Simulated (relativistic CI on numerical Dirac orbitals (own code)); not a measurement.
## Mt59+: computed level list

Calculated at this level of theory: Dirac-Coulomb-Breit CI, separate exchange-only KLI orbitals for each configuration, a model potential for QED, unscaled Slater integrals (own radial code, finite nucleus).

CI space (outside the closed core [Ar] 3d10): 4s²4p⁶4d¹⁰4f⁴, 4s²4p⁶4d¹⁰4f³5s, 4s²4p⁵4d¹⁰4f⁵, 4s²4p⁶4d¹⁰4f²5s², 4s4p⁶4d¹⁰4f⁵, 4s²4p⁶4d¹⁰4f²5s5p, 4s²4p⁶4d¹⁰4f³5d, 4s²4p⁶4d⁹4f³5s², 4s²4p⁶4d¹⁰4f²5p², 4s²4p⁶4d¹⁰4f³6s. Levels of other configurations are missing.

The lowest level is 4s²4p⁶4d¹⁰4f⁴ ³H4, with 40 % of that term; Hund's rules for 4s²4p⁶4d¹⁰4f⁴ give ⁵I with J = 4, of which the calculation keeps J, while another term leads.

```
No.  Configuration  Term   J   E (eV)   %  Next component (%)  Landé g
  1  4s²4p⁶4d¹⁰4f⁴    ³H   4    0.000  40               34 ⁵I    0.790
  2  4s²4p⁶4d¹⁰4f⁴    ³F   2    7.481  39               17 ³D    0.850
  3  4s²4p⁶4d¹⁰4f⁴    ³P   0   24.050  60               26 ⁵D         
  4  4s²4p⁶4d¹⁰4f⁴    ⁵I   5   32.745  65               28 ³H    0.945
  5  4s²4p⁶4d¹⁰4f⁴    ⁵I   4   36.899  37               19 ³F    0.941
  6  4s²4p⁶4d¹⁰4f⁴    ⁵F   1   38.886  57               36 ³D    0.276
  7  4s²4p⁶4d¹⁰4f⁴    ³K   6   39.437  44               24 ⁵I    0.959
  8  4s²4p⁶4d¹⁰4f⁴    ³L   7   40.271  38               33 ³K    0.974
  9  4s²4p⁶4d¹⁰4f⁴    ³M   8   40.838  35               27 ¹L    0.985
 10  4s²4p⁶4d¹⁰4f⁴    ³G   3   40.870  47               20 ⁵F    0.934
 11  4s²4p⁶4d¹⁰4f⁴    ⁵G   2   41.445  38               17 ³D    0.781
 12  4s²4p⁶4d¹⁰4f⁴    ⁵G   3   42.537  35               34 ³F    1.071
 13  4s²4p⁶4d¹⁰4f⁴    ³P   2   44.321  30               21 ¹D    1.273
 14  4s²4p⁶4d¹⁰4f⁴    ³I   5   47.055  25               23 ¹H    1.036
 15  4s²4p⁶4d¹⁰4f⁴    ³F   4   51.664  29               26 ¹G    1.097
 16  4s²4p⁶4d¹⁰4f⁴    ⁵D   1   55.361  57               43 ³P    1.490
 17  4s²4p⁶4d¹⁰4f⁴    ³G   4   58.902  22               21 ³H    1.062
 18  4s²4p⁶4d¹⁰4f⁴    ³H   6   58.939  29               24 ¹I    1.034
 19  4s²4p⁶4d¹⁰4f⁴    ³H   5   63.157  26               25 ³G    1.080
 20  4s²4p⁶4d¹⁰4f⁴    ³F   3   63.337  27               19 ⁵D    1.118
 21  4s²4p⁶4d¹⁰4f⁴    ⁵D   2   63.542  31               17 ³P    1.222
 22  4s²4p⁶4d¹⁰4f⁴    ⁵I   6   69.434  63               23 ³K    1.018
 23  4s²4p⁶4d¹⁰4f⁴    ⁵I   7   73.240  46               32 ³L    1.041
 24  4s²4p⁶4d¹⁰4f⁴    ³M   8   74.772  39               33 ³K    1.052
 25  4s²4p⁶4d¹⁰4f⁴    ³H   4   75.958  25               21 ⁵F    0.993
 26  4s²4p⁶4d¹⁰4f⁴    ⁵I   5   76.145  21               20 ³G    1.076
 27  4s²4p⁶4d¹⁰4f⁴    ⁵F   2   77.195  60               32 ¹D    0.978
 28  4s²4p⁶4d¹⁰4f⁴    ³G   3   77.740  43               27 ⁵F    0.960
 29  4s²4p⁶4d¹⁰4f⁴    ³P   1   79.156  62               26 ⁵F    1.002
 30  4s²4p⁶4d¹⁰4f⁴    ³M   9   79.369  73               27 ³L    1.027
 31  4s²4p⁶4d¹⁰4f⁴    ⁵S   2   79.530  43               21 ¹D    1.323
 32  4s²4p⁶4d¹⁰4f⁴    ³L   8   80.139  58               35 ¹L    1.007
 33  4s²4p⁶4d¹⁰4f⁴    ³F   4   81.005  42               19 ⁵F    1.199
 34  4s²4p⁶4d¹⁰4f⁴    ³P   0   82.082  90                9 ⁵D         
 35  4s²4p⁶4d¹⁰4f⁴    ³I   6   82.223  44               32 ³H    1.024
 36  4s²4p⁶4d¹⁰4f⁴    ³H   5   82.316  36               28 ³I    1.027
 37  4s²4p⁶4d¹⁰4f⁴    ³F   2   82.715  38               30 ⁵G    0.716
 38  4s²4p⁶4d¹⁰4f⁴    ⁵G   4   83.173  37               17 ¹G    1.082
 39  4s²4p⁶4d¹⁰4f⁴    ³I   7   83.692  35               31 ¹K    1.030
 40  4s²4p⁶4d¹⁰4f⁴    ³D   3   83.829  37               36 ³F    1.149
 41  4s²4p⁶4d¹⁰4f⁴    ¹I   6   84.854  34               28 ³H    1.056
 42  4s²4p⁶4d¹⁰4f⁴    ¹N  10   86.219  59               41 ³M    1.031
 43  4s²4p⁶4d¹⁰4f⁴    ³H   4   88.294  40               29 ³F    1.090
 44  4s²4p⁶4d¹⁰4f⁴    ³H   5   88.985  29               23 ³I    1.049
 45  4s²4p⁶4d¹⁰4f⁴    ³K   6   89.456  41               28 ⁵G    1.064
 46  4s²4p⁶4d¹⁰4f⁴    ⁵D   2   91.237  52               17 ¹D    1.257
 47  4s²4p⁶4d¹⁰4f⁴    ³H   5   91.338  32               18 ³G    1.104
 48  4s²4p⁶4d¹⁰4f⁴    ³G   4   91.784  52               24 ³H    0.987
 49  4s²4p⁶4d¹⁰4f⁴    ³F   3   92.070  44               31 ³G    1.043
 50  4s²4p⁶4d¹⁰4f⁴    ³G   3   92.539  28               25 ⁵D    1.082
 51  4s²4p⁶4d¹⁰4f⁴    ¹L   8   92.697  53               43 ³K    1.042
 52  4s²4p⁶4d¹⁰4f⁴    ⁵D   0   94.556  58               28 ¹S         
 53  4s²4p⁶4d¹⁰4f⁴    ³K   7   94.582  55               42 ³I    1.060
 54  4s²4p⁶4d¹⁰4f⁴    ³H   5   98.187  42               22 ³I    1.005
 55  4s²4p⁶4d¹⁰4f⁴    ¹I   6   98.773  48               30 ³I    1.024
 56  4s²4p⁶4d¹⁰4f⁴    ³G   3   98.990  38               25 ³D    1.013
 57  4s²4p⁶4d¹⁰4f⁴    ³G   4  100.127  31               26 ³F    1.035
 58  4s²4p⁶4d¹⁰4f⁴    ³P   2  100.684  34               27 ³F    1.106
 59  4s²4p⁶4d¹⁰4f⁴    ³P   1  102.753  46               39 ³D    1.089
 60  4s²4p⁶4d¹⁰4f⁴    ³H   4  107.302  41               21 ¹G    0.975
 61  4s²4p⁶4d¹⁰4f⁴    ³K   7  108.498  45               43 ⁵I    1.066
 62  4s²4p⁶4d¹⁰4f⁴    ³F   2  109.335  52               29 ³P    1.000
 63  4s²4p⁶4d¹⁰4f⁴    ⁵I   8  110.871  47               24 ¹L    1.089
 64  4s²4p⁶4d¹⁰4f⁴    ³H   6  111.009  64               14 ¹I    1.135
 65  4s²4p⁶4d¹⁰4f⁴    ³F   4  115.205  29               28 ¹G    1.093
 66  4s²4p⁶4d¹⁰4f⁴    ³L   9  116.451  73               27 ³M    1.075
 67  4s²4p⁶4d¹⁰4f⁴    ⁵F   5  117.179  25               23 ³I    1.104
 68  4s²4p⁶4d¹⁰4f⁴    ³D   1  117.665  56               27 ³P    0.694
 69  4s²4p⁶4d¹⁰4f⁴    ³H   4  117.686  28               24 ³G    1.039
 70  4s²4p⁶4d¹⁰4f⁴    ³F   3  117.980  39               36 ³D    1.189
```

Energies count from the lowest computed level.

The mean weight of the leading LS term, summed over parents, in these 70 levels is 43 %, and that of the leading jj configuration (from the same eigenvectors) 95 %, so jj coupling describes them better and the LS labels are nominal.

At this charge energies of transitions that change n are usually good to better than 1 %, and those within a shell (Δn = 0) to a few per cent.

LS names give the leading component of a level, which can be under half, so a name can repeat, a term be missing and a line seem to break the LS rules.

Time and hardware: the run behind this took 1.5 s (wall time) on one thread (processor not recorded).
